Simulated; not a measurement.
Task: Cf IV, configuration [Rn] 5f9. All-electron calculation, scalar-relativistic Kohn-Sham, SCAN, spin-unpolarised, spherical densities, finite nucleus; meta-GGA in the generalised Kohn-Sham scheme; Fermi nuclear charge, rms radius 5.84 fm (estimated from 0.836 A^(1/3) + 0.57 fm). Program: a radial shooting solver on a logarithmic mesh with Libxc functionals. Some entries of the table are withheld. Estimate them.

orbital,occ.,eigenvalue (Ry),<r> (bohr)
1s,2,-9970.577,0.01240
2s,2,-1915.582,0.05196
2p,6,-1554.043,0.04935
3s,2,-496.2085,0.1342
3p,6,-396.9775,0.1400
3d,10,(1),0.1279
4s,2,-133.2400,0.2888
4p,6,-100.8141,0.3136
4d,10,-70.90362,0.3245
4f,14,-40.37229,0.3157
5s,2,-32.06867,0.5899
5p,6,-21.77222,0.6659
5d,10,-11.61643,0.7702
6s,2,-6.21441,1.294
6p,6,-3.80182,1.602
5f,9,-2.41703,(2)

Result: 
(1) 3d eigenvalue (Ry): -318.8019
(2) 5f <r> (bohr): 1.123

The calculation behind this needed 0.21 s of wall time on one thread (processor not recorded).
